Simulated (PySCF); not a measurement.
Isomers of C5H12OSSi2, mass 176.015 u with the commonest isotopes. Theory: PBE0/pcSseg-1 in PySCF (dipole) on a GFN2-xTB geometry, gas phase. One conformer each, none proved a minimum here; rigid rotors.

Question: Order these by rotational constant B, smallest first.
A. `[CH2:1]=[CH:2][SiH2:3][S:4][Si:5]([CH3:6])([CH3:7])[CH:8]=[O:9]` with C1–C2–Si3–S4 26°, C2–Si3–S4–Si5 58°, Si3–S4–Si5–C6 -101°, S4–Si5–C8–O9 -12°
B. `[CH2:1]=[C:2]1[C@@H:3]([CH2:4][SiH3:5])[CH2:6][S:7][Si@@H:8]1[OH:9]` with C2–C3–C4–Si5 -166°, S7–Si8–O9–H -45°, C1–C2–C3–C4 102°, C2–C3–C6–S7 -47°, C3–C6–S7–Si8 27°, C6–S7–Si8–O9 119°
C. `[CH2:1]=[CH:2][SiH2:3][CH2:4][SiH2:5][O:6][C:7]([CH3:8])=[S:9]` with C1–C2–Si3–C4 1°, C2–Si3–C4–Si5 179°, Si3–C4–Si5–O6 179°, C4–Si5–O6–C7 180°, Si5–O6–C7–C8 180°
D. `[CH3:1][C:2]#[C:3][Si@@H:4]([OH:5])[S:6][CH2:7][SiH2:8][CH3:9]` with C3–Si4–O5–H 85°, C3–Si4–S6–C7 54°, Si4–S6–C7–Si8 -176°, S6–C7–Si8–C9 -60°

Answer: C (334.4 MHz), D (501.0 MHz), B (632.7 MHz), A (740.5 MHz).

Question: Order these by rotational constant C, largest first.
A. `[CH3:1][C:2]#[C:3][Si@@H:4]([OH:5])[S:6][CH2:7][SiH2:8][CH3:9]` with C3–Si4–O5–H 85°, C3–Si4–S6–C7 54°, Si4–S6–C7–Si8 -176°, S6–C7–Si8–C9 -60°
B. `[CH2:1]=[CH:2][SiH2:3][S:4][Si:5]([CH3:6])([CH3:7])[CH:8]=[O:9]` with C1–C2–Si3–S4 26°, C2–Si3–S4–Si5 58°, Si3–S4–Si5–C6 -101°, S4–Si5–C8–O9 -12°
C. `[CH2:1]=[CH:2][SiH2:3][CH2:4][SiH2:5][O:6][C:7]([CH3:8])=[S:9]` with C1–C2–Si3–C4 1°, C2–Si3–C4–Si5 179°, Si3–C4–Si5–O6 179°, C4–Si5–O6–C7 180°, Si5–O6–C7–C8 180°
D. `[CH2:1]=[C:2]1[C@@H:3]([CH2:4][SiH3:5])[CH2:6][S:7][Si@@H:8]1[OH:9]` with C2–C3–C4–Si5 -166°, S7–Si8–O9–H -45°, C1–C2–C3–C4 102°, C2–C3–C6–S7 -47°, C3–C6–S7–Si8 27°, C6–S7–Si8–O9 119°

Answer: B (701.5 MHz), D (523.2 MHz), A (372.7 MHz), C (302.8 MHz).

Question: Order these by rotational constant A, smallest first.
A. `[CH3:1][C:2]#[C:3][Si@@H:4]([OH:5])[S:6][CH2:7][SiH2:8][CH3:9]` with C3–Si4–O5–H 85°, C3–Si4–S6–C7 54°, Si4–S6–C7–Si8 -176°, S6–C7–Si8–C9 -60°
B. `[CH2:1]=[CH:2][SiH2:3][S:4][Si:5]([CH3:6])([CH3:7])[CH:8]=[O:9]` with C1–C2–Si3–S4 26°, C2–Si3–S4–Si5 58°, Si3–S4–Si5–C6 -101°, S4–Si5–C8–O9 -12°
C. `[CH2:1]=[C:2]1[C@@H:3]([CH2:4][SiH3:5])[CH2:6][S:7][Si@@H:8]1[OH:9]` with C2–C3–C4–Si5 -166°, S7–Si8–O9–H -45°, C1–C2–C3–C4 102°, C2–C3–C6–S7 -47°, C3–C6–S7–Si8 27°, C6–S7–Si8–O9 119°
D. `[CH2:1]=[CH:2][SiH2:3][CH2:4][SiH2:5][O:6][C:7]([CH3:8])=[S:9]` with C1–C2–Si3–C4 1°, C2–Si3–C4–Si5 179°, Si3–C4–Si5–O6 179°, C4–Si5–O6–C7 180°, Si5–O6–C7–C8 180°

Answer: A (1239 MHz), B (1366 MHz), C (1699 MHz), D (2878 MHz).

```csv
SMILES,point group,Ia (u·Å²),Ib (u·Å²),Ic (u·Å²),κ,μa (D),μb (D),μc (D)
C=C[SiH2]C[SiH2]OC(C)=S,near Cs,175.62,1511.40,1669.14,-0.98,1.92,2.55,0.00
CC#C[Si@@H](O)SC[SiH2]C,C1,407.80,1008.78,1355.93,-0.70,0.43,2.34,0.27
C=C[SiH2]S[Si](C)(C)C=O,C1,369.85,682.49,720.47,-0.88,2.31,2.27,0.08
C=C1[C@@H](C[SiH3])CS[Si@@H]1O,C1,297.49,798.79,965.89,-0.81,0.40,1.83,1.62
```

Timing: 4 timed runs behind this (PBE0/pcSseg-1 NMR shielding; inputs of 21 atoms) needed 62 s to 3.4 min of wall time each, on one thread of various Arm Neoverse and Intel Xeon processors. The hosts were shared with other jobs, which can slow a run.
